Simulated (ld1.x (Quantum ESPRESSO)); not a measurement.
Configuration tests for Am (Z = 95) (PAW)

Am (Z = 95), PAW, made with ld1.x (Quantum ESPRESSO) 7.5 (PBE, scalar-relativistic). Core [Xe] 4f14 5d10 5f6, reference 6s2 6p6 6d1 7s1.75 7p0.25. Waves: 6s (bound): rcut 1.95, rcutus 2.15 bohr; 7s (bound): rcut 1.95, rcutus 2.15 bohr; 6p (bound): rcut 2.20, rcutus 2.35 bohr; 7p (bound): rcut 2.20, rcutus 2.35 bohr; 6d (bound): rcut 3.30, rcutus 3.55 bohr; 6d channel at 0.3 Ry: rcut 3.30, rcutus 3.55 bohr. Local part: all-electron potential smoothed inside 1.70 bohr (lloc = -1). Core correction: Bessel-smoothed model core, default radius (core density twice the valence density). Augmentation charge: BESSEL, radius 1.95 bohr.

Energies are relative to the spin-unpolarised reference configuration 6s2 6p6 6d1 7s1.75 7p0.25; without spin polarisation the order of configurations can differ from experiment.

Its overlap operator is not positive definite in a basis up to 400 Ry (lowest eigenvalue s -0.56), so the file is unfit for use: the generalised eigenproblem breaks down once the basis is large enough, and its test numbers describe a broken file.

```tsv
valence configuration	charge	ΔE all-electron (eV)	error AE − PS (meV)
6s2 6p6 6d1 7s2 7p0	0	-0.839	+0.3
6s2 6p6 6d1 7s1 7p0	+1	6.193	-10
6s2 6p6 6d1 7s0 7p0	+2	18.836	-60
6s2 6p6 6d1 7s1 7p1	0	2.617	-3.2
6s2 6p6 6d2 7s1 7p0	0	1.571	-13
6s2 6p6 6d0 7s0 7p0	+3	37.471	-316
6s2 6p6 6d0 7s2 7p1	0	0.593	-29
```

Levels in the configuration 6s2 6p6 6d1 7s2 7p0:

```json
{"level": "6s", "all-electron (eV)": "-54.031", "pseudo (eV)": "-54.014"}
{"level": "6p", "all-electron (eV)": "-25.334", "pseudo (eV)": "-25.321"}
{"level": "6d", "all-electron (eV)": "-2.100", "pseudo (eV)": "-2.094"}
{"level": "7s", "all-electron (eV)": "-4.449", "pseudo (eV)": "-4.448"}
```

The ghost test of this file was not conclusive.

Cost: the calculation behind this needed 3.3 s on one thread (processor not recorded).
